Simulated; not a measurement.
Pulling on the O3–H4 bond in GeH2O (SMILES [OH][GeH]) (multiplicity 1 held, fragments rigid). Energies count from the point at 0.963 Å.
Geometry at that point (charge 0, multiplicity 1):
```xyz
4

Ge    -0.2353    -0.2010     0.2473
H     -1.4109    -0.0317    -0.8587
O      1.0252     0.6808    -0.6889
H      0.7380     1.0157    -1.5451
```

Restricted levels (R-, RO-) in cc, def2 and unpolarised 6-31G sets keep to the state of the molecule at rest. Active spaces are followed from a long bond inwards. Curves can end on different states.

Cores are frozen in the correlated methods. Filled d and f shells under p-block atoms count as core.

Programs: an electronic-structure code (Gaussian orbitals). Values without a source in brackets are computed.

R-PBE/cc-pVTZ gives 5.491 eV for the energy at R = 3.082 Å.

**Question.** Where do these levels fall relative to PBE: R-r2SCAN/cc-pVTZ, R-B3LYP/cc-pVTZ, R-wB97X-V/cc-pVTZ, R-MP2/cc-pVTZ, R-CCSD(T)/cc-pVTZ, SC-NEVPT2 on CASSCF(4,3)/cc-pVTZ, FIC-MRCISD+Q on CASSCF(4,3)/cc-pVTZ.

**Answer.** R-r2SCAN/cc-pVTZ 0.498; R-B3LYP/cc-pVTZ 0.746; R-wB97X-V/cc-pVTZ 1.974; R-MP2/cc-pVTZ 0.189; R-CCSD(T)/cc-pVTZ -1.203; SC-NEVPT2 on CASSCF(4,3)/cc-pVTZ -0.355; FIC-MRCISD+Q on CASSCF(4,3)/cc-pVTZ -0.670 eV. 4 of 7 lie above PBE; the widest gap is to R-wB97X-V/cc-pVTZ. With the bond stretched this far, restricted coupled cluster breaks down and its curve can turn over: the R-CCSD(T) value, below both multireference levels, is a failure of the method and not the bond's true energy.

Doubts at one or more of the structures used: a restricted determinant that unrestricted orbitals would lower (R-PBE/cc-pVTZ, R-r2SCAN/cc-pVTZ, R-B3LYP/cc-pVTZ, R-wB97X-V/cc-pVTZ, R-MP2/cc-pVTZ, R-CCSD(T)/cc-pVTZ); other coupled-cluster roots lie near (R-CCSD(T)/cc-pVTZ); T1 above 0.05 (R-CCSD(T)/cc-pVTZ); active orbitals that take no part (SC-NEVPT2 on CASSCF(4,3)/cc-pVTZ, FIC-MRCISD+Q on CASSCF(4,3)/cc-pVTZ).

The program is a first-principles code.
